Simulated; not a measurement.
The gradient vanishes at this geometry of [InCl2]+.

```xyz
3

In     0.0006    -0.0001     0.0005
Cl     1.5635     0.4058    -1.5283
Cl    -1.5641    -0.4057     1.5278
```
Charge +1, spin multiplicity 1.

Problem. Is this stationary point a minimum or a saddle point for PBE/def2-TZVP with def2 ECPs, restricted as run? Give the evidence from the Hessian.

Solution. Minimum. Harmonic wavenumbers (cm⁻¹): 88, 88, 363, 479.
